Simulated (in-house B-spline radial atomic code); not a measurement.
Results of a calculation; reference values are marked as such.
# From levels and matrix elements to observables: Cf XCVI (Cf95+)

One electron outside the 1s2 core, from a B-spline radial code for spherical atoms: Brueckner orbitals with a screened correlation potential on Dirac-Hartree-Fock, Breit and QED terms for the lowest states, dipole elements in length form with static core polarisation. The core's own polarisability, by RPA, is 5.106e-08 bohr³.

| state | removal energy (cm⁻¹) | size of the reduced dipole element to 2s1/2 (a.u.) |
| --- | --- | --- |
| 2s1/2 | 310060376 | - |
| 3s1/2 | 131839042 | - |
| 2p1/2 | 307561224 | 0.03373 |
| 2p3/2 | 261397335 | 0.05546 |
| 3p1/2 | 131198639 | 0.02223 |
| 3p3/2 | 117393762 | 0.0195 |

Use R = 109737.3 cm⁻¹, 1 hartree = 219474.6 cm⁻¹, c = 137.036 and 1 a.u. of rate = 4.1341e16 s⁻¹.

Question: Find the quantum defects of the two s states and predict 4s1/2.

Answer: With n* = 96 √(R/E): 2s1/2 has n* = 1.8060, δ = 0.1940; 3s1/2 has n* = 2.7697, δ = 0.2303. Ritz's form δ = δ0 + b/n*² gives b = -0.206, δ0 = 0.2572, so with n* ≈ 4 − 0.2303, δ = 0.2427 and E = R × 96²/(4 − 0.2427)² = 71639105 cm⁻¹. The program finds 71936704 cm⁻¹. In so highly charged an ion δ holds relativistic, Breit and QED shifts that Ritz's form doesn't follow, and the higher level lacks the last two.

Question: What are the wavelength, oscillator strength and rate of 2s1/2–2p3/2?

Answer: ΔE = 48663041 cm⁻¹ = 221.72513 hartree, λ = 0.20549 nm in vacuum. f = (2/3) ΔE D²/(2j + 1 of the lower state) = (2/3) × 221.72513 × 0.05546²/2 = 0.2273. A = (4/3) ΔE³ D²/(c³ (2j' + 1)) = 4.3429e-03 a.u. = 1.795e+14 s⁻¹, a partial lifetime of 5.57e-06 ns.

The calculation behind this needed 7.3 s (wall time) on one thread (processor not recorded).
